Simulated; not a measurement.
Task: The mean radii <r> (bohr) of the occupied orbitals of an atom or ion are listed with their occupations. All-electron calculation, scalar-relativistic Kohn-Sham, SCAN, spin-polarised, spherical densities, finite nucleus; meta-GGA in the generalised Kohn-Sham scheme; Fermi nuclear charge, rms radius of each element as measured or else 0.836 A^(1/3) + 0.57 fm. Program: a radial shooting solver on a logarithmic mesh with Libxc functionals.

orbital  occ.      <r>
1s up       1  0.01433
1s down     1  0.01433
2s up       1  0.06016
2s down     1  0.06016
2p up       3  0.05559
2p down     3  0.05559
3s up       1   0.1550
3s down     1   0.1550
3p up       3   0.1585
3p down     3   0.1585
3d up       5   0.1440
3d down     5   0.1440
4s up       1   0.3355
4s down     1   0.3356
4p up       3   0.3586
4p down     3   0.3586
4d up       5   0.3709
4d down     5   0.3707
4f up       7   0.3651
4f down     7   0.3646
5s up       1   0.6595
5s down     1   0.6583
5p up       1   0.7118

Name the element and its charge. Open shells, if any, are filled with parallel spins first.

Result: Z = 89, actinium, charge +26: Ac26+ in [Kr] 4d10 4f14 5s2 5p1. The 1s radius gives Z: for a bare nucleus <r> = (2 gamma + 1)/(2Z) with gamma = sqrt(1 - (Z/c)^2), 0.01416 bohr for Z = 89, and screening makes it slightly larger (0.01433 here). The occupations add up to 63, and the charge is Z minus that.

Cost: the calculation behind this took 0.21 s on one thread (processor not recorded).
